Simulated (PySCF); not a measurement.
UHF on At²⁺ (astatine, charge +2)

Configuration: [Xe] 4f14 5d10 6s1 6p3 7s1, high-spin 6S determinant (an excited configuration). All numbers are calculated (PySCF 2.14, scalar relativity through the core potential, in aug-cc-pVTZ-PP with ECP60MDF).

| Property | Result |
| --- | --- |
| Total energy | -259.578269 hartree |
| One-electron energy | -432.4126 hartree |
| Hartree (Coulomb) energy | 190.6136 hartree |
| Exchange energy | -17.7793 hartree |
| ⟨S²⟩ | 8.7551 |
| ⟨L²⟩ | 0.000 |
| Sum of ⟨r⟩ | 31.33 bohr |
| Sum of ⟨r²⟩ | 62.52 bohr² |

```json
{"shell": "5s α", "electrons": "1", "mean orbital energy (hartree)": "-8.74337", "rms radius, mean of both spins (bohr)": "0.851"}
{"shell": "5s β", "electrons": "1", "mean orbital energy (hartree)": "-8.68607", "rms radius, mean of both spins (bohr)": "0.851"}
{"shell": "5p α", "electrons": "3", "mean orbital energy (hartree)": "-6.02651", "rms radius, mean of both spins (bohr)": "0.959"}
{"shell": "5p β", "electrons": "3", "mean orbital energy (hartree)": "-5.98748", "rms radius, mean of both spins (bohr)": "0.959"}
{"shell": "5d α", "electrons": "5", "mean orbital energy (hartree)": "-2.74358", "rms radius, mean of both spins (bohr)": "1.19"}
{"shell": "5d β", "electrons": "5", "mean orbital energy (hartree)": "-2.69561", "rms radius, mean of both spins (bohr)": "1.19"}
{"shell": "6s α", "electrons": "1", "mean orbital energy (hartree)": "-1.89093", "rms radius, mean of both spins (bohr)": "1.99"}
{"shell": "6p α", "electrons": "3", "mean orbital energy (hartree)": "-1.21077", "rms radius, mean of both spins (bohr)": "2.40"}
{"shell": "7s α", "electrons": "1", "mean orbital energy (hartree)": "-0.55333", "rms radius, mean of both spins (bohr)": "4.50"}
```

Energies and moments cover only the electrons outside the core potential. Spin-orbit coupling, which splits the p, d and f shells strongly at this Z, is absent. Spin-orbit coupling is strong in this species (close to jj coupling), so the high-spin LS determinant is a model state, not a physical level. The outer electron is Rydberg-like, and this basis confines it to a smaller radius and binds it less than a complete one would.
